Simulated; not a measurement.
Problem. Neutral californium: order these configurations by energy. Calculated with a radial shooting solver on a logarithmic mesh with Libxc functionals: Dirac Kohn-Sham, relativistic LDA (MacDonald-Vosko exchange, VWN5 correlation), spin-unpolarised, spherical densities, finite nucleus; Fermi nuclear charge, rms radius of each element as measured or else 0.836 A^(1/3) + 0.57 fm. Sub-shells are occupied by j as written (lower j first in brackets). [Rn] 5f(5/2: 6, 7/2: 3) 6d(3/2: 1, 5/2: 0) 7s2; [Rn] 5f(5/2: 6, 7/2: 3) 7s2 7p(1/2: 1, 3/2: 0); [Rn] 5f(5/2: 6, 7/2: 4) 6d(3/2: 1, 5/2: 0) 7s1; [Rn] 5f(5/2: 6, 7/2: 4) 7s1 7p(1/2: 1, 3/2: 0); [Rn] 5f(5/2: 6, 7/2: 4) 7s2.

Solution. From the lowest, in eV above it: [Rn] 5f(5/2: 6, 7/2: 4) 7s2 0.000; [Rn] 5f(5/2: 6, 7/2: 4) 7s1 7p(1/2: 1, 3/2: 0) 2.813; [Rn] 5f(5/2: 6, 7/2: 4) 6d(3/2: 1, 5/2: 0) 7s1 2.937; [Rn] 5f(5/2: 6, 7/2: 3) 6d(3/2: 1, 5/2: 0) 7s2 3.549; [Rn] 5f(5/2: 6, 7/2: 3) 7s2 7p(1/2: 1, 3/2: 0) 4.505.

Run times: 5 timed runs behind this took 0.6 to 12 s of wall time each (median 0.61 s), on one thread (processor not recorded).
